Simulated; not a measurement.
Starting geometry of a relaxation: C4H9Si (intended: SMILES C=C[Si](C)C), torsions set: C1-C2-Si3-C4 = 0 deg, C4-Si3-C5-H12 = 180 deg.

```xyz
14

C      2.1977    -0.6301     0.7031
C      1.3513     0.4089     0.7289
Si    -0.4669     0.3160     0.3890
C     -1.1079    -1.4292    -0.0220
C     -1.1815     1.6550    -0.7577
H      1.8528    -1.6422     0.5863
H      3.2631    -0.5069     0.8265
H      1.7769     1.3995     0.8432
H     -2.1288    -1.5781     0.3165
H     -1.0830    -1.6066    -1.0974
H     -0.4900    -2.1877     0.4526
H     -0.7918     2.6354    -0.4909
H     -2.2628     1.6974    -0.6801
H     -0.9291     1.4687    -1.7982
```
Charge 0, spin multiplicity 2.

Calculation: B3LYP (VWN5)/def2-TZVP, unrestricted.

After 13 energy evaluations the energy has fallen by 2.13 kcal/mol and the intended bonds are there. The end point (C1): minimum. The set torsions now read -18, -179°.

Final geometry:
```xyz
14

C      2.2023    -0.6277     0.6844
C      1.3553     0.4048     0.5681
Si    -0.4902     0.2987     0.4532
C     -1.0955    -1.4211    -0.0282
C     -1.1955     1.6445    -0.6654
H      1.8624    -1.6581     0.6670
H      3.2723    -0.4872     0.8001
H      1.7846     1.4056     0.6080
H     -2.1868    -1.4573    -0.0320
H     -0.7450    -1.6924    -1.0296
H     -0.7412    -2.1811     0.6706
H     -0.8242     2.6293    -0.3746
H     -2.2857     1.6693    -0.6125
H     -0.9128     1.4729    -1.7094
```

At the end point <S²> = 0.76. Bonds are judged by distance (1.2 times the sum of covalent radii, 1.32 for bridging hydrogen, 1.5 where pieces are held stiffly; atoms across a flat four-ring of two O, N, S or halogen bridges, and doubly bridged s-block atoms, are not joined).
